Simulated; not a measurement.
Species: Pa V. Configuration: [Rn] 5f1. Calculated with a radial shooting solver on a logarithmic mesh with Libxc functionals: scalar-relativistic Kohn-Sham, PBE, spin-unpolarised, spherical densities, finite nucleus; Fermi nuclear charge, rms radius 5.6995 fm.

Normalised radial functions P(r) = r R(r), r in bohr:

r,5d,6s,5f
0.0006383,0.0000,0.0483,0.0000
0.0007431,0.0000,0.0535,0.0000
0.0008582,0.0000,0.0589,0.0000
0.0009912,0.0000,0.0646,0.0000
0.001145,0.0000,0.0707,0.0000
0.001333,0.0001,0.0776,0.0000
0.001539,0.0001,0.0843,0.0000
0.001777,0.0001,0.0913,0.0000
0.002069,0.0002,0.0988,0.0000
0.00239,0.0002,0.1059,0.0000
0.00276,0.0004,0.1126,0.0000
0.003187,0.0005,0.1189,0.0000
0.00371,0.0008,0.1244,0.0000
0.004285,0.0011,0.1284,0.0000
0.004949,0.0016,0.1304,0.0000
0.005761,0.0025,0.1298,0.0000
0.006653,0.0036,0.1260,0.0000
0.007684,0.0052,0.1182,0.0000
0.008874,0.0075,0.1057,0.0001
0.01033,0.0110,0.0866,0.0001
0.01193,0.0158,0.0625,0.0002
0.01378,0.0225,0.0323,0.0004
0.01604,0.0324,-0.0058,0.0006
0.01853,0.0453,-0.0464,0.0010
0.02139,0.0629,-0.0891,0.0016
0.02471,0.0861,-0.1306,0.0027
0.02876,0.1181,-0.1678,0.0045
0.03322,0.1566,-0.1908,0.0072
0.03836,0.2035,-0.1953,0.0113
0.04466,0.2614,-0.1739,0.0181
0.05158,0.3217,-0.1251,0.0277
0.05957,0.3824,-0.0496,0.0418
0.06879,0.4355,0.0456,0.0617
0.08009,0.4710,0.1513,0.0906
0.09249,0.4710,0.2341,0.1270
0.1068,0.4239,0.2752,0.1728
0.1244,0.3115,0.2502,0.2304
0.1436,0.1434,0.1530,0.2909
0.1659,-0.0726,-0.0030,0.3512
0.1915,-0.3082,-0.1815,0.4029
0.223,-0.5296,-0.3340,0.4359
0.2575,-0.6597,-0.3851,0.4342
0.2974,-0.6653,-0.3086,0.3895
0.3462,-0.5092,-0.0954,0.2890
0.3999,-0.2174,0.1760,0.1441
0.4618,0.1691,0.4247,-0.0405
0.5333,0.5786,0.5571,-0.2487
0.6209,0.9477,0.5015,-0.4702
0.717,1.1682,0.2587,-0.6567
0.8281,1.2292,-0.1093,-0.7986
0.964,1.1319,-0.5223,-0.8850
1.113,0.9335,-0.8297,-0.9034
1.286,0.6926,-0.9876,-0.8660
1.485,0.4621,-0.9813,-0.7841
1.729,0.2669,-0.8325,-0.6636
1.996,0.1399,-0.6203,-0.5323
2.306,0.0639,-0.4039,-0.3993
2.684,0.0236,-0.2205,-0.2723
3.1,0.0077,-0.1066,-0.1744
3.58,0.0021,-0.0436,-0.1013
4.135,0.0004,-0.0147,-0.0522
4.813,0.0001,-0.0037,-0.0223
5.559,0.0000,-0.0008,-0.0084

5d: eigenvalue -130.79 eV, 2 radial nodes at r = 0.158, 0.435 bohr, <r> = 0.902 bohr, 90 % of the charge inside 1.31 bohr. 6s: eigenvalue -81.299 eV, 5 radial nodes at r = 0.0157, 0.0644, 0.165, 0.365, 0.796 bohr, <r> = 1.48 bohr, 90 % of the charge inside 2.09 bohr. 5f: eigenvalue -37.983 eV, 1 radial node at r = 0.448 bohr, <r> = 1.39 bohr, 90 % of the charge inside 2.17 bohr.

The calculation behind this took 0.21 s (wall time) on one thread (processor not recorded).
